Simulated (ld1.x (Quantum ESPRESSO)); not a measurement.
## BLYP TM semilocal dataset for americium, scalar-relativistic all-electron reference.

| Quantity | Value |
| --- | --- |
| Element | Am |
| Generator | ld1.x (Quantum ESPRESSO) 7.5 |
| Type | norm-conserving Troullier–Martins (semilocal form) |
| Functional | BLYP |
| Relativity | scalar-relativistic |
| Frozen core | [Xe] 4f14 5d10 |
| Valence charge | 17 |
| Reference configuration | 5f7 6s2 6p6 6d0 7s1 7p0 (charge +1) |
| Partial waves | 6s (bound): rc 1.25 bohr; 6p (bound): rc 2.10 bohr; 5f (bound): rc 1.35 bohr; 6d (bound, empty): rc 2.50 bohr |
| Local potential | the d channel |
| Core correction | a·sin(br)/r model core inside 0.95 bohr |

Occupied shells without a wave of their own: 7s. They enter only through the test configuration that unscreens the potential, and ld1.x also counts them in the model core charge.

What the tests gave:

```json
{
  "Cutoffs needed": "140 Ry and 180 Ry (the cutoffs (Ry, on a coarse ladder) from which the occupation-weighted sum of valence levels, in a spherical-Bessel basis at the reference potential, stays within 10 and 1 mRy of its value at 400 Ry)",
  "Ghost test": "no extra level below or beside the all-electron valence levels (s, p, f, d tested); the semilocal form is local in each channel, so this says nothing of the separable form that plane-wave codes build from it (spherical-Bessel basis up to 400 Ry, 20 bohr box)",
  "Largest excitation error": "-442 meV (all-electron minus pseudo) for 5f5 6s2 6p6 6d0 7s0 7p0, out of 7 test configurations"
}
```

ld1.x takes every shell without a wave as core, so the model core holds the 7s electrons as well and exchange and correlation see them twice. This cancels in the reference configuration, but the file is broken for other ones, and its errors say nothing about a proper core correction.

Generation and tests took about 2.6 s on one core of a shared server CPU.
